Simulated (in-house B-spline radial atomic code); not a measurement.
# Es⁴⁺: [Rn] 5f8 10p1 (an excited or competing configuration)

All numbers are computed (Dirac-Hartree-Fock, average of configuration; Fermi nucleus of rms radius 5.85048 fm) with a radial B-spline atomic code at the basis-set limit, not measured.

Z_r = [3n² - l(l+1)]/(2<r>); Z_e = n√(-2ε); the last column is Slater's effective charge. Values are occupation-weighted means over j. An effective charge above Z reflects the relativistic contraction of the inner shells.

```tsv
shell	electrons	ε (eV)	<r> (bohr)	Z_r	Z_e	Slater
1s	2	-139530	0.0122	122.94	101.27	98.70
2s	2	-27071	0.0503	119.29	89.21	94.85
2p	6	-22448	0.04777	104.66	81.24	94.85
3s	2	-7131.7	0.1314	102.76	68.68	87.75
3p	6	-5833.8	0.1363	91.74	62.12	87.75
3d	10	-4592.7	0.1263	83.12	55.12	77.85
4s	2	-1989.3	0.2837	84.60	48.37	71.25
4p	6	-1554	0.3057	75.24	42.75	71.25
4d	10	-1087.5	0.3188	65.86	35.76	59.85
4f	14	-645.88	0.31	58.07	27.56	48.45
5s	2	-521.99	0.5815	64.49	30.97	41.35
5p	6	-378.24	0.6506	56.10	26.36	41.35
5d	10	-215.23	0.7559	45.64	19.89	27.85
6s	2	-128.43	1.247	43.30	18.43	14.45
6p	6	-87.491	1.478	35.85	15.22	14.45
5f	8	-73.744	1.011	31.15	11.64	18.55
10p	1	-8.2117	12.32	12.09	7.77	5.00
```

The least bound orbital is 10p3/2 at -8.077 eV, and it is also the most diffuse (<r> = 12.52 bohr).

Spin-orbit splittings of the orbital energies (j = l + 1/2 above j = l - 1/2 when positive): 2p 5554 eV, 3p 1316 eV, 3d 253 eV, 4p 359.8 eV, 4d 64.61 eV, 4f 17.59 eV, 5p 91.95 eV, 5d 14.13 eV, 6p 18.29 eV, 5f 2.099 eV, 10p 0.4028 eV.

For the 1s electron the small component carries 15.1 % of the norm, the zero-frequency Breit interaction raises the level by 663.2 eV, self-energy by 475.5 eV, and vacuum polarisation lowers it by 132.9 eV.

The run behind this took 3.5 s of wall time on one thread (processor not recorded).
